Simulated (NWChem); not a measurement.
Species: AlH3OCl2; SMILES of its parts O.[Cl][AlH][Cl]

```xyz
7

Al    -0.1065    -0.6945     0.0000
H     -0.4209    -2.2331     0.0000
Cl     0.5924     0.2120    -1.8074
Cl     0.5924     0.2120     1.8074
O     -1.8301     0.2900     0.0000
H     -1.8477     0.8667    -0.7817
H     -1.8477     0.8667     0.7817
```
Atoms are numbered in this order, from 1.

The geometry was optimised at PBE0/def2-SVP.

Symmetry labels are those of Cs in the frame above (b1 and b2, or b-type labels, depend on it).

**Question.** List the 6 lowest vertical singlet excitations and the 6 lowest triplet ones from PBE/def2-SVP, full TDDFT (NWChem).

**Answer.** 
| state | energy (eV) | oscillator strength | symmetry | leading excitation (squared amplitude) |
|---|---|---|---|---|
| S1 | 6.13 | 0.017 | a' | HOMO → LUMO (0.99) |
| S2 | 6.14 | 0.002 | a" | HOMO−1 → LUMO (1.00) |
| S3 | 6.50 | 0.004 | a" | HOMO−2 → LUMO (0.96) |
| S4 | 6.83 | 0.106 | a' | HOMO−3 → LUMO (0.95) |
| S5 | 7.13 | 0.004 | a' | HOMO−4 → LUMO (0.97) |
| S6 | 7.22 | 0.013 | a" | HOMO−1 → LUMO+1 (0.89) |
| T1 | 5.97 | spin-forbidden | a' | HOMO → LUMO (0.99) |
| T2 | 6.08 | spin-forbidden | a" | HOMO−1 → LUMO (1.00) |
| T3 | 6.29 | spin-forbidden | a" | HOMO−2 → LUMO (1.00) |
| T4 | 6.46 | spin-forbidden | a' | HOMO−3 → LUMO (0.99) |
| T5 | 6.70 | spin-forbidden | a' | HOMO → LUMO+1 (0.95) |
| T6 | 6.96 | spin-forbidden | a" | HOMO−1 → LUMO+1 (0.97) |
